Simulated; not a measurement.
A made-up structure of C$_{2}$H$_{5}$BO, singlet:

```json
{"atom": "C1", "x (Å)": "0.0845", "y (Å)": "0.6982", "z (Å)": "-0.8922"}
{"atom": "C2", "x (Å)": "0.0999", "y (Å)": "-0.5342", "z (Å)": "-0.0434"}
{"atom": "B3", "x (Å)": "-0.4405", "y (Å)": "-0.6235", "z (Å)": "1.3666"}
{"atom": "O4", "x (Å)": "0.8634", "y (Å)": "-0.4003", "z (Å)": "1.2520"}
{"atom": "H5", "x (Å)": "-0.1919", "y (Å)": "-0.8580", "z (Å)": "-1.0096"}
{"atom": "H6", "x (Å)": "-0.2159", "y (Å)": "1.5797", "z (Å)": "-0.3226"}
{"atom": "H7", "x (Å)": "1.0656", "y (Å)": "0.8924", "z (Å)": "-1.3355"}
{"atom": "H8", "x (Å)": "0.3994", "y (Å)": "-1.4423", "z (Å)": "-0.5638"}
{"atom": "H9", "x (Å)": "-1.2249", "y (Å)": "-0.7358", "z (Å)": "2.2473"}
```

It is relaxed with PBE-D4/def2-SVP and then PBE0-D4/def2-TZVP. Atoms count as bonded within 1.22 times the sum of their covalent radii (H–H: 0.88 Å). The end point is not checked to be a true minimum.

Problem. Does its bonding change? (Judge from chemistry; the calculation decides.)

Solution. By the calculation: Yes. Formed: C1–H5; broken: C2–H5.

Where it ends: The first stage lowers the energy by 5.70 eV in 13 steps. It ends as C₂H₅BO ([CH3][CH]1[BH][O]1):
C1  (0.102, 0.439, -0.888)
C2  (0.212, -0.678, 0.103)
B3  (-0.392, -0.670, 1.490)
O4  (0.881, -0.305, 1.404)
H5  (-0.545, 0.127, -1.713)
H6  (-0.332, 1.336, -0.442)
H7  (1.078, 0.700, -1.307)
H8  (0.642, -1.597, -0.292)
H9  (-1.207, -0.776, 2.344)
(Å)

Labels in which every atom is bracketed show which atoms are joined, not bond orders.

For scale, one of the runs: PBE0-D4/def2-TZVP relaxation, 154 basis functions, launched by `dft run in.yaml --threads 2 --pin off --events-out ev --progress --plain --max-ram 4352MiB`. Hardware: 2 CPU threads of an Arm Neoverse V2, shared host. Wall time about 22 s.
